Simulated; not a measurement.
Diborane 1,1-di Me (C₂H₁₀B₂), relaxed as a singlet with RKS PBE0-D4/def2-SVP, starting from the GFN2-xTB geometry. Force threshold 0.02 eV/Å.

Start:

```xyz
14

B    -0.009    0.034   -0.030
C    -1.300    0.960    0.162
C     0.984    0.380   -1.235
H     0.666   -0.119    1.134
B     0.323   -1.364    1.094
H    -0.407   -1.615    1.980
H     1.269   -2.045    0.950
H    -0.337   -1.273   -0.018
H    -1.953    0.916   -0.709
H    -1.026    2.008    0.282
H    -1.899    0.683    1.026
H     1.401    1.380   -1.131
H     0.468    0.366   -2.194
H     1.820   -0.311   -1.310
```

Problem. Estimate the energy that the relaxation releases and the steps that it takes.

Solution. 2.5 kcal/mol, in 5 steps; 6 s on 4 threads of Arm Neoverse V2 on a shared host. No frequencies were taken in this run, so the end may be a saddle point.

Problem. Does the start keep its bonding and symmetry?

Solution. By distances, no bond broke or formed. The bond that changes most is B1–B5, from 1.82 to 1.79 Å (atoms count from 1). Point group C2 at the start, C2v at the end, both within 0.05 Å; within 0.015 Å the end is C2.

Problem. Predict the relaxed structure.

Solution. 
```xyz
14

B    -0.0115    0.0492   -0.0393
C    -1.2996    0.9389    0.1883
C     0.9947    0.3505   -1.2222
H     0.6804   -0.0810    1.1385
B     0.3133   -1.3250    1.0625
H    -0.4567   -1.5489    1.9629
H     1.2959   -2.0004    0.8830
H    -0.3588   -1.2783   -0.0484
H    -1.9377    0.9164   -0.7111
H    -1.0113    1.9940    0.3299
H    -1.9120    0.6334    1.0487
H     1.3950    1.3738   -1.1260
H     0.4634    0.3218   -2.1882
H     1.8448   -0.3444   -1.2786
```
Bond lengths: 2 × B–C 1.58 Å; 1 × B–B 1.79 Å; 6 × B–H 1.21 to 1.37 Å; 6 × C–H 1.10 Å.
